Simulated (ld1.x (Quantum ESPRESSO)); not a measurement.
# Logarithmic derivatives: magnesium, RRKJ

* Element: Mg
* Generator: ld1.x (Quantum ESPRESSO) 7.5
* Type: norm-conserving RRKJ (Kleinman–Bylander form)
* Functional: PBEsol
* Relativity: non-relativistic
* Frozen core: [He]
* Valence charge: 10
* Reference configuration: 2s2 2p6 3s1.5 3p0 (charge +0.5)
* Partial waves: 2s (bound): rc 0.80 bohr; 2p (bound): rc 0.70 bohr
* Local potential: the p channel
* Core correction: a·sin(br)/r model core inside 0.40 bohr

Occupied shells without a wave of their own: 3s. They enter only through the test configuration that unscreens the potential, and ld1.x also counts them in the model core charge.

The phase is arctan(r·u′/u) with u = r·R(r), unwrapped; energies in Ry, scanned from -8 to 5 Ry. A pole is an energy at which the radial function vanishes at the test radius. The pseudo phase is shifted by a multiple of π to meet the all-electron one at the reference energy, and phase errors are pseudo minus all-electron; the curves can meet again beyond the range given. Levels narrower than the energy grid can be missing from the lists of poles.

```json
{"channel": "s", "radius (bohr)": "0.90", "reference energy (Ry)": "-6.14", "poles, all-electron": "-0.41", "poles, pseudo": "-0.42", "unbroken range about the reference energy with phases within 0.05 rad": "the whole range", "phase error 1 Ry above the reference energy (rad)": "-0.000"}
{"channel": "p", "radius (bohr)": "0.90", "reference energy (Ry)": "-3.74", "poles, all-electron": "0.56", "poles, pseudo": "0.61", "unbroken range about the reference energy with phases within 0.05 rad": "the whole range", "phase error 1 Ry above the reference energy (rad)": "+0.001"}
```

ld1.x takes every shell without a wave as core, so the model core holds the 3s electrons as well and exchange and correlation see them twice. This cancels in the reference configuration, but the file is broken for other ones, and its errors say nothing about a proper core correction.

Phases in the p channel:

```json
{"E (Ry)": "-8.00", "all-electron": "0.894", "pseudo": "0.896"}
{"E (Ry)": "-7.76", "all-electron": "0.861", "pseudo": "0.864"}
{"E (Ry)": "-7.52", "all-electron": "0.824", "pseudo": "0.827"}
{"E (Ry)": "-7.28", "all-electron": "0.782", "pseudo": "0.785"}
{"E (Ry)": "-7.04", "all-electron": "0.734", "pseudo": "0.737"}
{"E (Ry)": "-6.80", "all-electron": "0.678", "pseudo": "0.681"}
{"E (Ry)": "-6.56", "all-electron": "0.614", "pseudo": "0.617"}
{"E (Ry)": "-6.32", "all-electron": "0.540", "pseudo": "0.543"}
{"E (Ry)": "-6.08", "all-electron": "0.454", "pseudo": "0.456"}
{"E (Ry)": "-5.84", "all-electron": "0.353", "pseudo": "0.356"}
{"E (Ry)": "-5.60", "all-electron": "0.238", "pseudo": "0.241"}
{"E (Ry)": "-5.36", "all-electron": "0.109", "pseudo": "0.111"}
{"E (Ry)": "-5.12", "all-electron": "-0.034", "pseudo": "-0.032"}
{"E (Ry)": "-4.88", "all-electron": "-0.185", "pseudo": "-0.184"}
{"E (Ry)": "-4.64", "all-electron": "-0.339", "pseudo": "-0.339"}
{"E (Ry)": "-4.40", "all-electron": "-0.489", "pseudo": "-0.488"}
{"E (Ry)": "-4.16", "all-electron": "-0.628", "pseudo": "-0.628"}
{"E (Ry)": "-3.92", "all-electron": "-0.754", "pseudo": "-0.754"}
{"E (Ry)": "-3.68", "all-electron": "-0.865", "pseudo": "-0.865"}
{"E (Ry)": "-3.44", "all-electron": "-0.961", "pseudo": "-0.961"}
{"E (Ry)": "-3.20", "all-electron": "-1.044", "pseudo": "-1.044"}
{"E (Ry)": "-2.96", "all-electron": "-1.115", "pseudo": "-1.115"}
{"E (Ry)": "-2.72", "all-electron": "-1.177", "pseudo": "-1.177"}
{"E (Ry)": "-2.48", "all-electron": "-1.231", "pseudo": "-1.230"}
{"E (Ry)": "-2.24", "all-electron": "-1.278", "pseudo": "-1.277"}
{"E (Ry)": "-2.00", "all-electron": "-1.319", "pseudo": "-1.318"}
{"E (Ry)": "-1.76", "all-electron": "-1.356", "pseudo": "-1.355"}
{"E (Ry)": "-1.52", "all-electron": "-1.388", "pseudo": "-1.387"}
{"E (Ry)": "-1.28", "all-electron": "-1.417", "pseudo": "-1.416"}
{"E (Ry)": "-1.04", "all-electron": "-1.444", "pseudo": "-1.442"}
{"E (Ry)": "-0.80", "all-electron": "-1.468", "pseudo": "-1.466"}
{"E (Ry)": "-0.56", "all-electron": "-1.489", "pseudo": "-1.487"}
{"E (Ry)": "-0.32", "all-electron": "-1.509", "pseudo": "-1.507"}
{"E (Ry)": "-0.08", "all-electron": "-1.528", "pseudo": "-1.525"}
{"E (Ry)": "0.16", "all-electron": "-1.545", "pseudo": "-1.542"}
{"E (Ry)": "0.40", "all-electron": "-1.561", "pseudo": "-1.558"}
{"E (Ry)": "0.64", "all-electron": "-1.576", "pseudo": "-1.573"}
{"E (Ry)": "0.88", "all-electron": "-1.590", "pseudo": "-1.587"}
{"E (Ry)": "1.12", "all-electron": "-1.603", "pseudo": "-1.599"}
{"E (Ry)": "1.36", "all-electron": "-1.616", "pseudo": "-1.612"}
{"E (Ry)": "1.60", "all-electron": "-1.628", "pseudo": "-1.624"}
{"E (Ry)": "1.84", "all-electron": "-1.639", "pseudo": "-1.635"}
{"E (Ry)": "2.08", "all-electron": "-1.650", "pseudo": "-1.645"}
{"E (Ry)": "2.32", "all-electron": "-1.661", "pseudo": "-1.656"}
{"E (Ry)": "2.56", "all-electron": "-1.671", "pseudo": "-1.666"}
{"E (Ry)": "2.80", "all-electron": "-1.681", "pseudo": "-1.675"}
{"E (Ry)": "3.04", "all-electron": "-1.690", "pseudo": "-1.685"}
{"E (Ry)": "3.28", "all-electron": "-1.700", "pseudo": "-1.694"}
{"E (Ry)": "3.52", "all-electron": "-1.709", "pseudo": "-1.702"}
{"E (Ry)": "3.76", "all-electron": "-1.718", "pseudo": "-1.711"}
{"E (Ry)": "4.00", "all-electron": "-1.726", "pseudo": "-1.719"}
{"E (Ry)": "4.24", "all-electron": "-1.735", "pseudo": "-1.728"}
{"E (Ry)": "4.48", "all-electron": "-1.744", "pseudo": "-1.736"}
{"E (Ry)": "4.72", "all-electron": "-1.752", "pseudo": "-1.744"}
{"E (Ry)": "4.96", "all-electron": "-1.761", "pseudo": "-1.752"}
```

The calculation behind this took 1.7 s on one thread (processor not recorded).
